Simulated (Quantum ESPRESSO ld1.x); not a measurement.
The numbers below are computed, except where a source is named.
All-electron atom: Rn10+ in [Xe] 4f14 5d6 6s2 (not the ground configuration). Code: ld1.x of Quantum ESPRESSO 7.5. Model: Dirac Kohn-Sham, BLYP, spin-unpolarised, spherical densities, point nucleus; open shells fill j = l - 1/2 first.

X-ray form factor f0, the Fourier transform of the density (f0(0) = 76):

| sin(theta)/lambda (1/angstrom) | f0 (electrons) |
|---|---|
| 0.05 | 75.562 |
| 0.1 | 74.291 |
| 0.15 | 72.303 |
| 0.2 | 69.767 |
| 0.25 | 66.867 |
| 0.3 | 63.780 |
| 0.4 | 57.578 |
| 0.5 | 51.854 |
| 0.6 | 46.818 |
| 0.8 | 38.645 |
| 1 | 32.354 |
| 1.25 | 26.255 |
| 1.5 | 21.675 |
| 2 | 16.177 |

Timing: the run behind this took 0.74 s of wall time on one thread (processor not recorded).
